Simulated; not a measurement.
Reactions of BFH₆OSi₂ (`FBO[SiH2][SiH3]`).

Gas-phase electronic energies from the program, PBE0-D4/def2-TZVP geometries. CBS: MP2 limit from def2 TZ/QZ plus the TZ coupled-cluster correction, frozen cores. This one scheme is used for every species. DFT in def2-TZVPP. B3LYP here is the variant with VWN-RPA as its local correlation; programs differ in this. For Br outer-core shells are correlated without core-valence functions, which leaves a few kJ/mol of doubt a bond. Scalar relativity is left out up to krypton. Each species was taken in one conformer, which may not be the lowest.

```
                                                             reaction  B3LYP-D4 (eV)  MP2/CBS(def2) (eV)  PBE0-D4 (eV)
`FBO[SiH2][SiH3]` + `BN[SiH2]Cl` → `BN([SiH2][SiH3])[SiH2]Cl` + `OBF`           0.44                0.38          0.38
                    `FBO[SiH2][SiH3]` + H₂O → `OBF` + `O[SiH2][SiH3]`           0.03                0.06          0.01
              `FBO[SiH2][SiH3]` + `NBS` → `NB(S)[SiH2][SiH3]` + `OBF`           0.94                0.96          0.78
          `FBO[SiH2][SiH3]` + `BNC=C` → `BN(C=C)[SiH2][SiH3]` + `OBF`           0.58                0.48          0.51
  `FBO[SiH2][SiH3]` + `FC(F)(F)Br` → `[SiH3][SiH2]Br` + `FBOC(F)(F)F`          -0.36               -0.44         -0.51
    `FBO[SiH2][SiH3]` + `NC[SiH2]F` → `N[SiH2]OBF` + `F[SiH2]C[SiH3]`          -1.70               -1.93         -1.63
```

Q: Give the CCSD(T)/CBS values in the same order. (Best estimate.)

A: Computed: 0.41, 0.06, 0.93, 0.51, -0.46, -1.79 eV.

Largest T1 diagnostic: 0.014, for `NB(S)[SiH2][SiH3]`.

Wall-clock times of runs on species here (3 to 16 atoms): PBE0-D4/def2-TZVPP single point (16 runs), 0.2 to 12 s each on 2 to 4 threads, plus one NVIDIA H100 GPU for 2 of the runs; PBE0-D4/def2-TZVP vibrational analysis (11 runs), 0.8 s to 2.9 min each on 2 to 4 threads, plus one NVIDIA H100 GPU for one of the runs. They ran on various AMD EPYC, Arm Neoverse and Intel Xeon processors (where recorded). Some hosts and some GPUs were shared, and the program was a development build.
